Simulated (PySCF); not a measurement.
**Steps of a relaxation of [Ce(CN)3]+**

[Ce(CN)3]+ (singlet). PySCF 2.14.0, RKS PBE, Ce lcecp-2-SVP with ECP46, C def2-SVP, N def2-SVP; non-relativistic Hamiltonian with scalar-relativistic core potentials where named; density fitting; no spin-orbit coupling. Origin of the start: displaced along the imaginary mode. Columns: position (Å) and force (eV/Å). Energies are counted from the last step; some of the 19 steps are shown. Forces carry noise of the integration grid, about 0.01 to 0.03 eV/Å.

Run from Python with OMP_NUM_THREADS=2. Where DIIS fails, smearing, a level shift and second-order steps follow.
It took 93 s on 2 threads of Arm Neoverse V2, with other jobs on the host, from the converged density of the start.

```xyz
7
step 0  E = 0.234 eV
Ce    0.0000    0.0000   -0.0839     0.00    0.00   -0.03
C     2.2858    0.0000    0.2500     0.93    0.00   -0.27
N     3.4715    0.0000    0.0653    -1.38    0.00    0.28
C    -1.1429    1.9795    0.2500    -0.46    0.81   -0.27
N    -1.7358    3.0064    0.0653     0.69   -1.20    0.28
C    -1.1429   -1.9796    0.2500    -0.46   -0.81   -0.27
N    -1.7357   -3.0064    0.0653     0.69    1.20    0.28
```

```xyz
7
step 6  E = 0.047 eV
Ce    0.0000    0.0000   -0.6615     0.00    0.00    0.11
C     2.1113    0.0000    0.1817     0.29    0.00   -0.08
N     3.2918    0.0000    0.3261    -0.29    0.00    0.04
C    -1.0557    1.8284    0.1817    -0.14    0.25   -0.08
N    -1.6459    2.8507    0.3261     0.14   -0.25    0.04
C    -1.0556   -1.8284    0.1817    -0.14   -0.25   -0.08
N    -1.6459   -2.8508    0.3261     0.14    0.25    0.04
```

```xyz
7
step 12  E = 0.003 eV
Ce    0.0000    0.0000   -0.8032     0.00    0.00   -0.01
C     2.1084    0.0000    0.0535     0.15    0.00    0.06
N     3.2086    0.0000    0.5016    -0.17    0.00   -0.06
C    -1.0542    1.8259    0.0535    -0.07    0.13    0.06
N    -1.6043    2.7787    0.5016     0.09   -0.15   -0.06
C    -1.0542   -1.8259    0.0535    -0.07   -0.13    0.06
N    -1.6043   -2.7787    0.5016     0.09    0.15   -0.06
```

Where does the relaxation end?

It converges at step 18 in C3v:
```xyz
7
step 18  E = 0
Ce    0.0000    0.0000   -0.8835
C     2.0833    0.0000    0.0274
N     3.1462    0.0000    0.5544
C    -1.0417    1.8042    0.0274
N    -1.5731    2.7246    0.5544
C    -1.0416   -1.8042    0.0274
N    -1.5731   -2.7247    0.5544
```

How did the contacts change?


```tsv
contact	start (Å)	end (Å)
Ce1–C2 (CN)	2.310	2.274
Ce1–C4 (CN)	2.310	2.274
Ce1–C6 (CN)	2.310	2.274
```
